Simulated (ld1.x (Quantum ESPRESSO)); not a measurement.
**Sr: TM pseudisation with PBEsol, scalar-relativistic reference atom.**

ld1.x (Quantum ESPRESSO) 7.5 was run on this input:

```
&input
   title='Sr', zed=38., rel=1, dft='PBESOL', iswitch=3,
   config='[Kr] 4d0.5 5s1.5 5p0',
   nld=3, rlderiv=3.95, eminld=-5.0, emaxld=5.0, deld=0.02
 /
 &inputp
   pseudotype=2, tm=.true., lloc=2,
   nlcc=.false.,
   file_pseudopw='Sr.UPF', file_wfcaegen='ae.wfc', file_wfcncgen='nc.wfc', file_beta='beta', file_chi='chi'
 /
3
4S  1  0   2.00   0.00  2.00  2.00  0.0
4P  2  1   6.00   0.00  2.55  2.55  0.0
4D  3  2   0.50   0.00  3.65  3.65  0.0
 &test
   configts(1)='4s2 4p6 4d0.5 5s1.5 5p0'
 /
```

Command:

```bash
ld1.x < Sr.in > Sr.out
```

The program printed (shortened: banner, matrices, multipoles, cross overlaps and the repeated all-electron block are left out):

```
Program LD1 v.7.5
     --------------------------- All-electron run ----------------------------

     Sr
     scalar relativistic calculation

     atomic number is 38.00
     dft =PBESOL   lsd =0 sic =0 latt =0  beta=0.20 tr2=1.0E-14
     Exchange-correlation= PBESOL
                           (   1   4  10   8   0   0   0)
     mesh =1221 r(mesh) = 100.72700 a.u. xmin = -7.00 dx = 0.01250
     1 Ry =  13.60569312 eV, c = 137.03599908

     n l     nl                  e(Ry)          e(Ha)          e(eV)
     1 0     1S 1( 2.00)     -1170.5235      -585.2617    -15925.7833
     2 0     2S 1( 2.00)      -158.4647       -79.2324     -2156.0222
     2 1     2P 1( 6.00)      -140.8327       -70.4163     -1916.1262
     3 0     3S 1( 2.00)       -24.4519       -12.2260      -332.6851
     3 1     3P 1( 6.00)       -18.7635        -9.3818      -255.2907
     4 0     4S 1( 2.00)        -2.9604        -1.4802       -40.2786
     4 1     4P 1( 6.00)        -1.6361        -0.8180       -22.2598
     3 2     3D 1(10.00)        -9.3640        -4.6820      -127.4032
     4 2     4D 1( 0.50)        -0.0761        -0.0381        -1.0360
     5 0     5S 1( 1.50)        -0.2482        -0.1241        -3.3773
     5 1     5P 1( 0.00)        -0.0888        -0.0444        -1.2087

     final scf error:  6.6E-15 reached in  39 iterations

     Etot =   -6355.067555 Ry,   -3177.533778 Ha,  -86465.098933 eV

     Ekin =    6516.461103 Ry,    3258.230551 Ha,   88660.970013 eV
     Encl =  -15310.810328 Ry,   -7655.405164 Ha, -208314.186786 eV
     Eh   =    2645.282150 Ry,    1322.641075 Ha,   35990.897158 eV
     Exc  =    -206.000480 Ry,    -103.000240 Ha,   -2802.779317 eV

     normalization and overlap integrals

     s(1S/1S) =  1.000000  <r> =   0.0392  <r2> =    0.0021  r(max) =   0.0257
     s(2S/2S) =  1.000000  <r> =   0.1726  <r2> =    0.0351  r(max) =   0.1459
     s(2P/2P) =  1.000000  <r> =   0.1504  <r2> =    0.0277  r(max) =   0.1165
     s(3S/3S) =  1.000000  <r> =   0.4924  <r2> =    0.2784  r(max) =   0.4382
     s(3P/3P) =  1.000000  <r> =   0.4988  <r2> =    0.2905  r(max) =   0.4328
     s(4S/4S) =  1.000000  <r> =   1.3588  <r2> =    2.1006  r(max) =   1.1911
     s(4P/4P) =  1.000000  <r> =   1.5729  <r2> =    2.8569  r(max) =   1.3330
     s(3D/3D) =  1.000000  <r> =   0.4984  <r2> =    0.3030  r(max) =   0.3772
     s(4D/4D) =  1.000000  <r> =   3.7716  <r2> =   18.7586  r(max) =   2.1704
     s(5S/5S) =  1.000000  <r> =   4.3967  <r2> =   22.0604  r(max) =   3.7151
     s(5P/5P) =  1.000000  <r> =   6.0617  <r2> =   42.5080  r(max) =   4.9526

     ------------------------ End of All-electron run ------------------------

     --------------------- Generating NC pseudopotential ---------------------

      Generating local pot.: lloc=2, matching radius rcloc =   3.6500

      Wfc   4S  rcut= 1.989  Using Troullier-Martins method

      Wfc   4P  rcut= 2.553  Using Troullier-Martins method

     ------------------- End of pseudopotential generation -------------------

     Computing logarithmic derivative in   3.93017

       Warning: n=1, l=0 expected 0 nodes, found 1
       Setting wfc to zero for this iteration
       (This warning will only be printed once per wavefunction)

       Warning: n=2, l=1 expected 0 nodes, found 1
       Setting wfc to zero for this iteration
       (This warning will only be printed once per wavefunction)

     Computing logarithmic derivative in   3.93017
     Computing the partial wave expansion
     R is outside the sphere for l=    0 j= 0.00
     R is outside the sphere for l=    1 j= 0.00
       no projector for channel:   2

     ---------------------- Testing the pseudopotential ----------------------

     Sr
     scalar relativistic calculation

     atomic number is 38.00   valence charge is 10.00
     dft =PBESOL   lsd =0 sic =0 latt =0  beta=0.20 tr2=1.0E-14
     mesh =1221 r(mesh) = 100.72700 xmin = -7.00 dx = 0.01250

     n l     nl             e AE (Ry)        e PS (Ry)    De AE-PS (Ry)
     1 0     4S   1( 2.00)       -2.96042       -2.96043        0.00000
     2 1     4P   1( 6.00)       -1.63607       -1.63607        0.00000
     3 2     4D   1( 0.50)       -0.07614       -0.07614        0.00000
     2 0     5S   1( 1.50)       -0.24823       -0.26279        0.01456  !
     3 1     5P   1( 0.00)       -0.08884       -0.08959        0.00075

     eps = 3.5E-15  iter = 60

     Etot =   -6355.067555 Ry,   -3177.533778 Ha,  -86465.098933 eV
     Etotps =   -62.081969 Ry,     -31.040984 Ha,    -844.668216 eV

     Ekin =      17.527066 Ry,       8.763533 Ha,     238.467880 eV
     Encl =    -119.143849 Ry,     -59.571924 Ha,   -1621.034645 eV
     Ehrt =      48.440909 Ry,      24.220454 Ha,     659.072142 eV
     Ecxc =      -8.304012 Ry,      -4.152006 Ha,    -112.981840 eV
     Epseu=      -0.602083 Ry,      -0.301041 Ha,      -8.191753 eV

     ---------------------- End of pseudopotential test ----------------------
```

Generation and configuration tests took about 8.7 s on one core of a shared server CPU.

Transferability test of the new file with ld1.x, input:

```
&input
   title='Sr', zed=38., rel=1, dft='PBESOL', iswitch=2,
   config='[Kr] 4d0.5 5s1.5 5p0'
 /
 &test
   file_pseudo='Sr.UPF', nconf=8,
   configts(1)='4s2 4p6 4d0.5 5s1.5 5p0',
   configts(2)='4s2 4p6 4d0 5s2 5p0',
   configts(3)='4s2 4p6 4d0 5s1 5p0',
   configts(4)='4s2 4p6 4d0 5s0 5p0',
   configts(5)='4s2 4p6 4d0 5s0 5p1',
   configts(6)='4s2 4p6 4d1 5s1 5p0',
   configts(7)='4s2 4p6 4d0 5s0 5p2',
   configts(8)='4s2 4p6 4d1 5s0 5p0'
 /
```

```bash
ld1.x < Sr.test.in > Sr.test.out
```

Pseudopotential blocks of its output, shortened (energy terms left out; the distinct warnings before each block abridged to one line each):

```
     Warning: convergence not achieved
     Warning: n=1, l=0 expected 0 nodes, found 1
     Warning: n=2, l=1 expected 0 nodes, found 1
     ---------------------- Testing the pseudopotential ----------------------

     n l     nl             e AE (Ry)        e PS (Ry)    De AE-PS (Ry)
     1 0     4S   1( 2.00)       -2.96042       -2.96043        0.00000
     2 1     4P   1( 6.00)       -1.63607       -1.63607        0.00000
     3 2     4D   1( 0.50)       -0.07614       -0.07614        0.00000
     2 0     5S   1( 1.50)       -0.24823       -0.26279        0.01456  !
     3 1     5P   1( 0.00)       -0.08884       -0.08959        0.00075

     eps = 1.8E-13  iter =201

     Etot =   -6355.067555 Ry,   -3177.533778 Ha,  -86465.098933 eV
     Etotps =   -62.081969 Ry,     -31.040984 Ha,    -844.668216 eV

     ---------------------- End of pseudopotential test ----------------------

          ---------------------- Testing the pseudopotential ----------------------

     n l     nl             e AE (Ry)        e PS (Ry)    De AE-PS (Ry)
     1 0     4S   1( 2.00)       -3.00421       -2.98922       -0.01499  !
     2 1     4P   1( 6.00)       -1.67627       -1.66352       -0.01275  !
     3 2     4D   1( 0.00)       -0.09461       -0.08899       -0.00563  !
     2 0     5S   1( 2.00)       -0.25989       -0.27193        0.01204  !
     3 1     5P   1( 0.00)       -0.09321       -0.09206       -0.00116

     eps = 9.5E-15  iter =136

     Etot =   -6355.151999 Ry,   -3177.575999 Ha,  -86466.247847 eV
     Etotps =   -62.174451 Ry,     -31.087226 Ha,    -845.926503 eV
     dEtot_ae =      -0.084444 Ry
     dEtot_ps =      -0.092482 Ry,   Delta E=       0.008039 Ry

     ---------------------- End of pseudopotential test ----------------------

          Warning: convergence not achieved
     ---------------------- Testing the pseudopotential ----------------------

     n l     nl             e AE (Ry)        e PS (Ry)    De AE-PS (Ry)
     1 0     4S   1( 2.00)       -3.47093       -3.47298        0.00205
     2 1     4P   1( 6.00)       -2.13993       -2.14303        0.00310
     3 2     4D   1( 0.00)       -0.49912       -0.50111        0.00199
     2 0     5S   1( 1.00)       -0.61304       -0.63972        0.02668  !
     3 1     5P   1( 0.00)       -0.39695       -0.40140        0.00445

     eps = 2.3E-12  iter =201

     Etot =   -6354.718679 Ry,   -3177.359339 Ha,  -86460.352225 eV
     Etotps =   -61.722565 Ry,     -30.861282 Ha,    -839.778272 eV
     dEtot_ae =       0.348877 Ry
     dEtot_ps =       0.359404 Ry,   Delta E=      -0.010528 Ry

     ---------------------- End of pseudopotential test ----------------------

          Warning: convergence not achieved
     ---------------------- Testing the pseudopotential ----------------------

     n l     nl             e AE (Ry)        e PS (Ry)    De AE-PS (Ry)
     1 0     4S   1( 2.00)       -4.02085       -4.05416        0.03331  !
     2 1     4P   1( 6.00)       -2.68309       -2.71480        0.03172  !
     3 2     4D   1( 0.00)       -0.97145       -0.99035        0.01890  !
     2 0     5S   1( 0.00)       -0.98707       -1.04627        0.05920  !
     3 1     5P   1( 0.00)       -0.71123       -0.73868        0.02745  !

     eps = 1.5E-12  iter =201

     Etot =   -6353.917910 Ry,   -3176.958955 Ha,  -86449.457214 eV
     Etotps =   -60.881110 Ry,     -30.440555 Ha,    -828.329698 eV
     dEtot_ae =       1.149645 Ry
     dEtot_ps =       1.200859 Ry,   Delta E=      -0.051214 Ry

     ---------------------- End of pseudopotential test ----------------------

          Warning: convergence not achieved
     ---------------------- Testing the pseudopotential ----------------------

     n l     nl             e AE (Ry)        e PS (Ry)    De AE-PS (Ry)
     1 0     4S   1( 2.00)       -3.56352       -3.58074        0.01722  !
     2 1     4P   1( 6.00)       -2.22950       -2.24640        0.01691  !
     3 2     4D   1( 0.00)       -0.56248       -0.57260        0.01012  !
     2 0     5S   1( 0.00)       -0.65671       -0.69312        0.03641  !
     3 1     5P   1( 1.00)       -0.44268       -0.45471        0.01203  !

     eps = 5.1E-13  iter =201

     Etot =   -6354.503787 Ry,   -3177.251893 Ha,  -86457.428472 eV
     Etotps =   -61.484388 Ry,     -30.742194 Ha,    -836.537720 eV
     dEtot_ae =       0.563768 Ry
     dEtot_ps =       0.597580 Ry,   Delta E=      -0.033812 Ry

     ---------------------- End of pseudopotential test ----------------------

          Warning: convergence not achieved
     ---------------------- Testing the pseudopotential ----------------------

     n l     nl             e AE (Ry)        e PS (Ry)    De AE-PS (Ry)
     1 0     4S   1( 2.00)       -2.93174       -2.94161        0.00988  !
     2 1     4P   1( 6.00)       -1.61013       -1.61825        0.00812  !
     3 2     4D   1( 1.00)       -0.06650       -0.06936        0.00286
     2 0     5S   1( 1.00)       -0.24207       -0.25788        0.01581  !
     3 1     5P   1( 0.00)       -0.08849       -0.09015        0.00165

     eps = 2.6E-13  iter =201

     Etot =   -6354.980584 Ry,   -3177.490292 Ha,  -86463.915635 eV
     Etotps =   -61.988113 Ry,     -30.994056 Ha,    -843.391241 eV
     dEtot_ae =       0.086971 Ry
     dEtot_ps =       0.093856 Ry,   Delta E=      -0.006885 Ry

     ---------------------- End of pseudopotential test ----------------------

          Warning: convergence not achieved
     ---------------------- Testing the pseudopotential ----------------------

     n l     nl             e AE (Ry)        e PS (Ry)    De AE-PS (Ry)
     1 0     4S   1( 2.00)       -3.19344       -3.20339        0.00995  !
     2 1     4P   1( 6.00)       -1.86083       -1.87082        0.00999  !
     3 2     4D   1( 0.00)       -0.21919       -0.22454        0.00535  !
     2 0     5S   1( 0.00)       -0.34642       -0.37267        0.02625  !
     3 1     5P   1( 2.00)       -0.16584       -0.17237        0.00654  !

     eps = 4.6E-13  iter =201

     Etot =   -6354.804952 Ry,   -3177.402476 Ha,  -86461.526038 eV
     Etotps =   -61.794709 Ry,     -30.897355 Ha,    -840.759850 eV
     dEtot_ae =       0.262603 Ry
     dEtot_ps =       0.287260 Ry,   Delta E=      -0.024657 Ry

     ---------------------- End of pseudopotential test ----------------------

          Warning: convergence not achieved
     ---------------------- Testing the pseudopotential ----------------------

     n l     nl             e AE (Ry)        e PS (Ry)    De AE-PS (Ry)
     1 0     4S   1( 2.00)       -3.31668       -3.35473        0.03805  !
     2 1     4P   1( 6.00)       -1.99614       -2.02961        0.03347  !
     3 2     4D   1( 1.00)       -0.40395       -0.42245        0.01850  !
     2 0     5S   1( 0.00)       -0.54361       -0.57809        0.03448  !
     3 1     5P   1( 0.00)       -0.34352       -0.35531        0.01179  !

     eps = 3.9E-13  iter =201

     Etot =   -6354.591176 Ry,   -3177.295588 Ha,  -86458.617461 eV
     Etotps =   -61.575119 Ry,     -30.787560 Ha,    -837.772180 eV
     dEtot_ae =       0.476379 Ry
     dEtot_ps =       0.506849 Ry,   Delta E=      -0.030470 Ry

     ---------------------- End of pseudopotential test ----------------------
```
